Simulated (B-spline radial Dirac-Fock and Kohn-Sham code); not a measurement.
## Scattering functions of Db

System: the free dubnium atom, [Rn] 5f14 6d5 (an excited configuration).

Level of theory: relativistic Hartree-Fock (Dirac-Fock) wave functions, averaged over the configuration; a radial finite-basis atomic code. f₀ is the Fourier transform of the spherical electron density, S the Waller-Hartree incoherent function, and s = sin θ/λ. The electron scattering factor follows from the Mott-Bethe formula f_e = 0.023934 Å⁻¹·(Z − f₀)/s².

```
s (Å⁻¹)       f₀       S  f_e (Å)
      0  105.000   0.000        –
   0.08  101.433   4.097   13.339
   0.09  100.628   4.845   12.918
   0.12   97.987   7.027   11.656
   0.15   95.139   9.089   10.489
   0.18   92.194  11.065    9.460
   0.23   87.228  14.222    8.041
   0.28   82.345  17.204    6.916
   0.35   75.875  21.087    5.690
   0.44   68.442  25.668    4.519
   0.55   60.814  30.706    3.496
   0.68   53.596  36.021    2.661
   0.85   46.357  42.207    1.943
   1.06   39.736  48.810    1.390
   1.32   33.626  55.792    0.980
   1.65   27.522  62.707    0.681
   2.05   21.662  68.610    0.475
   2.56   16.680  74.419    0.323
   3.19   13.479  80.390    0.215
   3.97   11.106  85.958    0.143
   4.95    8.509  90.521    0.094
   6.17    6.240  94.212    0.062
   7.69    4.921  97.256    0.041
```

f₀ starts at the number of electrons, 105, and has fallen to half at s ≈ 0.71 Å⁻¹. The sum of ⟨r²⟩ over the electrons is 87.44 bohr². It fixes the forward electron scattering factor, f_e(0) = (a₀/3)Σ⟨r²⟩ = 15.425 Å.

Values without a named source are computed, but for edge energies of neutral atoms, which are taken from tables.
